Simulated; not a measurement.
Program: an electronic-structure code.

The input (input.yaml):

```yaml
crystal:
  periodic: [false, false, false]
  atoms:
    - { symbol: F, position_ang: [-1.152176, 2.439914, -1.62945] }
    - { symbol: Al, position_ang: [-0.539645, 0.851376, -1.564435] }
    - { symbol: O, position_ang: [-0.169574, 0.539504, 0.234012] }
    - { symbol: Si, position_ang: [0.528422, -1.001162, 1.073417] }
    - { symbol: H, position_ang: [-0.233576, -0.314247, -2.570575] }
    - { symbol: H, position_ang: [-0.362909, 1.289537, 0.851521] }
    - { symbol: H, position_ang: [1.891793, -0.579608, 1.521326] }
    - { symbol: H, position_ang: [0.498297, -1.953933, -0.077866] }
    - { symbol: H, position_ang: [-0.460632, -1.271381, 2.162039] }
total_charge: 1
magnetization:
  spin_polarized: true
basis:
  gaussian: { orbitals: "6-31G" }
hamiltonian:
  xc: blyp
  dispersion: d4
neb:
  order_check: false
  images: 6
  f_tol: 0.05
  max_iterations: 8
  climbing: false
  final_atoms:
    - { symbol: F, position: [-1.31562286, 2.82501272, -0.91518594] }
    - { symbol: Al, position: [-0.62698562, 1.32564238, -0.55036863] }
    - { symbol: O, position: [-0.01936954, 0.0876673, 0.35553594] }
    - { symbol: Si, position: [0.61979758, -1.21717931, 1.40383209] }
    - { symbol: H, position: [-0.31345112, 0.40876289, -2.45948462] }
    - { symbol: H, position: [-0.61743582, 1.06207019, -2.71552492] }
    - { symbol: H, position: [1.96493794, -0.72486528, 1.84736162] }
    - { symbol: H, position: [0.68520807, -2.42512234, 0.51701101] }
    - { symbol: H, position: [-0.37707863, -1.34198856, 2.51681244] }
  initial_path: idpp
```

Run as:

```bash
$ dft run input.yaml --threads 1 --pin off --max-ram 2048MiB --backend cpu --events-out ev --progress --plain --runs-dir out
```

What does the program answer?

The input was rejected before any iteration.

```
Error: 9 input errors — fix all and re-run
  1. invalid value for `neb.final_atoms`: atom 0 takes position alone, and under basis.gaussian position_ang alone
  2. invalid value for `neb.final_atoms`: atom 1 takes position alone, and under basis.gaussian position_ang alone
  3. invalid value for `neb.final_atoms`: atom 2 takes position alone, and under basis.gaussian position_ang alone
  4. invalid value for `neb.final_atoms`: atom 3 takes position alone, and under basis.gaussian position_ang alone
  5. invalid value for `neb.final_atoms`: atom 4 takes position alone, and under basis.gaussian position_ang alone
  6. invalid value for `neb.final_atoms`: atom 5 takes position alone, and under basis.gaussian position_ang alone
  7. invalid value for `neb.final_atoms`: atom 6 takes position alone, and under basis.gaussian position_ang alone
  8. invalid value for `neb.final_atoms`: atom 7 takes position alone, and under basis.gaussian position_ang alone
  9. invalid value for `neb.final_atoms`: atom 8 takes position alone, and under basis.gaussian position_ang alone
```

Run time: the BLYP-D4/6-31G path search behind this (9 atoms in its input) lasted 0.04 s of wall time on one thread of Arm Neoverse V2. The host was shared, and the program was a development build.
